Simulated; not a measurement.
A basis-limit estimate, worked out

An elementary step of CH₆FSSi (charge -1), closed shell ([CH₅FSi ([F][CH2][SiH3]) + HS]⁻ → [CH₆FSSi ([F][SiH3][CH2][SH])]⁻; bonds formed: F1–Si3, C2–S4; bonds broken: F1–C2). “Start” is the structure reached by relaxing down from the saddle towards the reactants; PBE0-D4/def2-TZVPD structures. The saddle:

F1  (-0.571, -1.424, -1.580)
C2  (-0.757, -0.532, -0.048)
Si3  (0.864, 0.169, -0.593)
S4  (-1.115, 0.673, 2.126)
H5  (-0.812, -1.410, 0.572)
H6  (-1.692, -0.070, -0.316)
H7  (0.723, 0.884, -1.893)
H8  (1.479, 1.178, 0.328)
H9  (1.892, -0.903, -0.716)
H10  (-0.012, 1.436, 2.121)
(Å)

Computed with an electronic-structure code (basis: def2-TZVPPD and def2-QZVPPD); correlated methods freeze the cores.

Energies in eV:

| quantity | saddle | start |
| --- | --- | --- |
| Hartree–Fock, triple zeta (X = 3) | -22512.30330 | -22513.35816 |
| Hartree–Fock, quadruple zeta (X = 4) | -22512.99176 | -22514.04836 |
| MP2 correlation, X = 3 | -21.21601 | -20.99410 |
| MP2 correlation, X = 4 | -22.82100 | -22.60196 |
| CCSD(T) correlation, X = 3 | -23.48213 | -23.23505 |

Task: Work out the barrier at the basis limit: extrapolate Hartree–Fock as E(X) = E∞ + A exp(−7.88 √X) and the MP2 correlation as E(X) = E∞ + B X^−2.97 (the exponents that Neese and Valeev fitted for def2-TZVPP and QZVPP, reused here for the diffuse sets), then add CCSD(T) − MP2 in triple zeta.

Result: Each step is linear, so take the differences first (saddle − start): Hartree–Fock 1.05486 (X = 3) and 1.05660 (X = 4); MP2 correlation -0.22191 and -0.21904; CCSD(T) correlation -0.24708.
Two points give E∞ = E(4) + w [E(4) − E(3)], with w = 1/(exp(7.88 (2 − √3)) − 1) = 0.1377 for Hartree–Fock and w = 1/((4/3)^2.97 − 1) = 0.7407 for the correlation.
Hartree–Fock: 1.05660 + 0.1377 × 0.00174 = 1.0568 eV.
MP2 correlation: -0.21904 + 0.7407 × 0.00287 = -0.2169 eV.
CCSD(T) − MP2: -0.24708 − (-0.22191) = -0.0252 eV.
Sum: 1.0568 + (-0.2169) + (-0.0252) = 0.8147 eV, or 18.79 kcal/mol. Plain CCSD(T) in triple zeta gives 0.8078 eV, so the larger basis shifts the result by 0.0069 eV.

T1 diagnostic: at most 0.019.

Labels in which every atom is bracketed show which atoms are joined, not bond orders.

For scale, one of the runs: CCSD(T)/def2-TZVPPD, 278 basis functions, launched by `dft run in.yaml --threads 8 --pin off --events-out ev --progress --plain --max-ram 19148MiB`. Time: 25 s of wall clock on 8 CPU threads of an Intel Xeon 6975P-C; the host was shared. Peak host memory: 8 GiB.
